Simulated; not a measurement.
Species: the zinc ion Zn4+. Configuration: [Ne] 3s2 3p5.75 3d8.25 (fractional occupations, a model configuration).

All-electron calculation, Dirac Kohn-Sham, LDA (Slater exchange, Perdew-Wang correlation), spin-unpolarised, spherical densities, finite nucleus; open shells fill j = l - 1/2 first; Fermi nuclear charge, rms radius 3.9283 fm. Program: a radial shooting solver on a logarithmic mesh with Libxc functionals.

Energy parts (Ry):
part                       energy
total                 -3575.72009
kinetic                3641.12940
electron-nucleus      -8506.30826
Hartree                1423.02067
exchange-correlation   -133.56191

Orbitals (lengths in bohr, moments of r in powers of bohr; r(max) is where P^2 peaks):
| orbital | occ. | eigenvalue (Ry) | <r> | r(max) | <r^4> |
|---|---|---|---|---|---|
| 1s1/2 | 2 | -703.6343 | 0.05038 | 0.03296 | 0.00002998 |
| 2s1/2 | 2 | -89.98442 | 0.2264 | 0.1897 | 0.006364 |
| 2p1/2 | 2 | -79.94234 | 0.1961 | 0.1502 | 0.004526 |
| 2p3/2 | 4 | -78.19115 | 0.1995 | 0.1530 | 0.004794 |
| 3s1/2 | 2 | -14.28436 | 0.6732 | 0.5861 | 0.4381 |
| 3p1/2 | 2 | -11.07817 | 0.6909 | 0.5826 | 0.5405 |
| 3p3/2 | 3.75 | -10.84273 | 0.7008 | 0.5906 | 0.5712 |
| 3d3/2 | 4 | -5.44475 | 0.7702 | 0.5459 | 1.214 |
| 3d5/2 | 4.25 | -5.41303 | 0.7741 | 0.5485 | 1.238 |
| 4s1/2 | 0 | -3.64524 | 1.838 | 1.654 | 21.39 |
| 4p1/2 | 0 | -2.89822 | 2.055 | 1.835 | 34.34 |
| 4p3/2 | 0 | -2.86850 | 2.075 | 1.855 | 35.62 |

The highest occupied level is 3d5/2 at -73.648 eV. The density falls to 0.001 e/bohr^3 at r = 2.41 bohr.

Time and hardware: the run behind this needed 0.08 s of wall time on one thread (processor not recorded).
